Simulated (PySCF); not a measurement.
Cartesian coordinates in Å; atom numbers follow the order of the lines, from 1:
```xyz
18

C     3.042   -0.060   -0.472
C     1.702   -0.630   -0.076
O     0.717    0.373   -0.184
Si   -0.872    0.166    0.300
Si   -1.899   -1.626   -0.830
Ge   -1.981    2.214   -0.173
H     3.827   -0.828   -0.410
H     3.315    0.774    0.191
H     3.005    0.322   -1.503
H     1.445   -1.488   -0.729
H     1.742   -1.020    0.960
H    -0.934   -0.133    1.772
H    -1.170   -2.914   -0.604
H    -1.943   -1.363   -2.302
H    -3.301   -1.782   -0.330
H    -3.476    2.091    0.183
H    -1.867    2.538   -1.673
H    -1.381    3.380    0.633
```

Geometry: PBE0-D3(BJ)/def2-SVP; GIAO shifts from PySCF 2.14.0 with density-fitted response routines, gas phase, non-relativistic, averaged over equivalent atoms.

At B97-2/pcSseg-1 (200 basis functions, 59 s wall time on 1 thread of an Arm Neoverse N1, shared host):
| atoms | δ (ppm) |
| --- | --- |
| C2 | 65.2 |
| C1 | 20.4 |
| O3 | 20.0 |
| Si4 | -2.5 |
| Si5 | -107.1 |
| Ge6 | -334.7 |
| H12 | 5.57 |
| H10 | 3.59 |
| H16/H17/H18 | 3.55 |
| H13/H14/H15 | 3.49 |
| H11 | 3.46 |
| H7/H8/H9 | 1.27 |

References, each an isolated molecule treated in the same way: 13C (σref 183.69) and 29Si (σref 357.41) and 1H (σref 31.38) against TMS; 17O (σref 331.62) vs H2O; GeMe4 for 73Ge (σref 1321.30).

Q: Estimate the result of repeating the calculation with PBE0/pcSseg-1.

A: 
```tsv
atoms	δ at PBE0/pcSseg-1	change
C2	65.5	+0.3
C1	20.2	-0.2
O3	21.2	+1.2
Si4	-1.9	+0.6
Si5	-111.6	-4.5
Ge6	-340.7	-6.0
H12	5.69	+0.12
H10	3.58	-0.01
H16/H17/H18	3.59	+0.04
H13/H14/H15	3.56	+0.07
H11	3.45	-0.01
H7/H8/H9	1.26	-0.01
```

δ = σ(ref) − σ, references computed at the same level: 13C (184.41 ppm) and 29Si (351.99 ppm) and 1H (31.27 ppm) vs TMS; 17O (334.56 ppm) against H2O; GeMe4 for 73Ge (1330.28 ppm).

The largest change is at Ge6 (germanium bonded to Si, 3 H). Cost: 200 basis functions, 65 s wall time on 1 thread of an Arm Neoverse N1, shared host.

Relativistic effects, spin–orbit coupling among them, are left out; they matter for Ge and for the light atoms bonded to it. Experimental scales use liquid or dissolved standards, which lie at an offset from isolated H2O (liquid H2O: subtract about 36 ppm).
